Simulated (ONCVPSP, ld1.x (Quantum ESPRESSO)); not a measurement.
## Hardness and transferability of assorted potentials

Generated with ld1.x 7.5 (TM, RRKJ, ultrasoft, PAW), atompaw 4.2 or ONCVPSP 4.0.1. The cutoff is in Ry: for ld1.x and atompaw files where the sum of valence levels is converged to 10 mRy in a Bessel basis, for ONCV files where the hardest occupied wave has 1 mHa per electron of residual kinetic energy. The error is the largest all-electron minus pseudo excitation energy over each file’s own four to seven test configurations (ionisations up to +4, promotions, holes and added fractions of an electron), all of which were solved. The labels leave out finer settings (local radius, basis sizes, second energies), which also bear on the numbers. Spin-polarised tests are not counted. The rows are a selection from randomly drawn settings: files with unsolved tests, undetermined cutoffs or missed reference levels are left out.

| element | potential | cutoff (Ry) | largest error (meV) | bound ghosts |
| --- | --- | --- | --- | --- |
| N | PAW, PW91, non-relativistic, rc 0.85/1.20/1.00 (spd), local smoothed, core correction yes, reference 2s2 2p3 | 50 | -8.1 | none |
| N | TM, PBE, scalar-relativistic, rc 0.85/1.95 (sp), local s, core correction yes, reference 2s2 2p3 | 55 | +1538 | none |
| Re | ONCV, PBEsol, scalar-relativistic, rc 1.90/1.60/1.70 (spd), local smoothed, core correction no, reference 5s2 5p6 5d5 6s2, qcut 7/8.5/5.7, projectors 2/2/1 | 56 | -15 | none |
| Pt | ONCV, LDA (Perdew-Wang 92), fully relativistic, rc 1.55/1.85/1.70 (spd), local smoothed, core correction no, reference 5s2 5p6 5d9 6p1, qcut 6.6/7.6/7.6, projectors 2/2/2 | 40 | -82 | none |

Question: Fill in the row for Ra: ONCV, PBE, scalar-relativistic, rc 2.25/3.05/3.05/3.30 (spdf), local smoothed, core correction yes, reference 6s2 6p6 7s2, qcut 4.9/4.1/3.4/3.7, projectors 3/2/2/1.

Answer: cutoff 19 Ry, largest error +21 meV, bound ghosts: none.

Question: Fill in the row for Pb: TM, PBE, scalar-relativistic, rc 1.75/2.25 (sp), local p, core correction yes, reference 6s2 6p1.5.

Answer: cutoff 25 Ry, largest error -524 meV, bound ghosts: none.

Question: Fill in the row for Pt: RRKJ, PW91, scalar-relativistic, rc 2.30/3.70/2.25 (spd), local smoothed, core correction yes, reference 5d9 6s1 6p0.

Answer: cutoff 35 Ry, largest error -769 meV, bound ghosts: none.

Time and hardware: 7 timed runs behind this took 3.4 to 15 s of wall time each (median 7.3 s), on one thread (processor not recorded).
